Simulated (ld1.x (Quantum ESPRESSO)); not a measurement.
# nickel RRKJ: all-electron and pseudo phase curves

ld1.x (Quantum ESPRESSO) 7.5 input, shortened:

```
&input
   title='Ni', zed=28., rel=1, dft='PZ', iswitch=3,
   config='[Ar] 3d8 4s2 4p0'
 /
 &inputp
   pseudotype=2, tm=.false., rho0=0.001, lloc=-2, rcloc=0.75,
   nlcc=.true., rcore=0.70
 /
3
4S  1  0   2.00   0.00  2.40  2.40  0.0
3P  2  1   6.00   0.00  1.00  1.00  0.0
3D  3  2   8.00   0.00  0.75  0.75  0.0
 &test
   configts(1)='3p6 3d8 4s2 4p0'
 /
```

The phase is arctan(r·u′/u) with u = r·R(r), unwrapped; energies in Ry, scanned from -7 to 5 Ry. A pole is an energy at which the radial function vanishes at the test radius. The pseudo phase is shifted by a multiple of π to meet the all-electron one at the reference energy, and phase errors are pseudo minus all-electron; the curves can meet again beyond the range given. Levels narrower than the energy grid can be missing from the lists of poles.

```json
{"channel": "s", "radius (bohr)": "2.62", "reference energy (Ry)": "-0.43", "poles, all-electron": "1.13", "poles, pseudo": "1.09", "unbroken range about the reference energy with phases within 0.05 rad": "below 2.8", "phase error 1 Ry above the reference energy (rad)": "-0.003"}
{"channel": "p", "radius (bohr)": "2.62", "reference energy (Ry)": "-5.24", "poles, all-electron": "-5.22, 2.15", "poles, pseudo": "-5.22, 2.14", "unbroken range about the reference energy with phases within 0.05 rad": "the whole range", "phase error 1 Ry above the reference energy (rad)": "+0.000"}
{"channel": "d", "radius (bohr)": "2.62", "reference energy (Ry)": "-0.67", "poles, all-electron": "-0.58, 3.97", "poles, pseudo": "-0.58, 3.99", "unbroken range about the reference energy with phases within 0.05 rad": "the whole range", "phase error 1 Ry above the reference energy (rad)": "+0.000"}
```

Note: ghost state, extra bound levels that the all-electron valence spectrum of the same l lacks: s at -157.0 eV. A true bound ghost makes a file unfit for plane-wave use.

Phases in the s channel:

| E (Ry) | all-electron | pseudo |
| --- | --- | --- |
| -7.00 | 1.417 | 1.417 |
| -6.74 | 1.414 | 1.413 |
| -6.48 | 1.410 | 1.410 |
| -6.22 | 1.406 | 1.406 |
| -5.96 | 1.402 | 1.402 |
| -5.70 | 1.397 | 1.397 |
| -5.44 | 1.392 | 1.392 |
| -5.18 | 1.387 | 1.387 |
| -4.92 | 1.381 | 1.381 |
| -4.66 | 1.375 | 1.374 |
| -4.40 | 1.367 | 1.367 |
| -4.14 | 1.359 | 1.359 |
| -3.88 | 1.350 | 1.349 |
| -3.62 | 1.339 | 1.339 |
| -3.36 | 1.327 | 1.327 |
| -3.10 | 1.313 | 1.312 |
| -2.84 | 1.296 | 1.295 |
| -2.58 | 1.275 | 1.274 |
| -2.32 | 1.249 | 1.248 |
| -2.06 | 1.214 | 1.213 |
| -1.80 | 1.168 | 1.167 |
| -1.54 | 1.101 | 1.099 |
| -1.28 | 0.995 | 0.993 |
| -1.02 | 0.807 | 0.805 |
| -0.76 | 0.427 | 0.426 |
| -0.50 | -0.263 | -0.264 |
| -0.24 | -0.878 | -0.879 |
| 0.02 | -1.190 | -1.191 |
| 0.28 | -1.351 | -1.353 |
| 0.54 | -1.446 | -1.450 |
| 0.80 | -1.511 | -1.516 |
| 1.06 | -1.560 | -1.565 |
| 1.32 | -1.598 | -1.606 |
| 1.58 | -1.632 | -1.642 |
| 1.84 | -1.663 | -1.677 |
| 2.10 | -1.694 | -1.712 |
| 2.36 | -1.725 | -1.751 |
| 2.62 | -1.760 | -1.797 |
| 2.88 | -1.800 | -1.858 |
| 3.14 | -1.849 | -1.944 |
| 3.40 | -1.915 | -2.084 |
| 3.66 | -2.007 | -2.350 |
| 3.92 | -2.152 | -2.908 |
| 4.18 | -2.402 | -3.667 |
| 4.44 | -2.849 | -4.116 |
| 4.70 | -3.456 | -4.330 |
| 4.96 | -3.916 | -4.447 |

Time and hardware: the run behind this needed 1.8 s (wall time) on one thread (processor not recorded).
